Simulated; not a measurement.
```xyz
12

C    -0.416    1.288   -1.213
O    -0.313    0.989    0.151
B     0.087   -0.264    0.573
N     0.407   -1.296   -0.348
N     0.157   -0.456    1.974
H    -0.742    2.324   -1.310
H     0.548    1.184   -1.728
H    -1.153    0.650   -1.717
H     0.700   -2.212   -0.063
H     0.366   -1.181   -1.343
H    -0.071    0.286    2.609
H     0.431   -1.312    2.416
```

Total charge 0; spin multiplicity 1.

Q: List the PBE/def2-TZVPP orbital energies in eV. (Best estimate.)

A: The calculation gave: Occupied: -509.82, -379.71, -379.48, -269.85, -176.87, -25.20, -21.17, -20.51, -16.73, -12.87, -12.56, -12.08, -10.78, -10.76, -10.50, -9.71, -7.71, -7.10, -5.94, -5.32. Lowest empty: 0.11, 0.86, 1.48, 1.87, 1.94, 2.31, 2.43, 2.85.
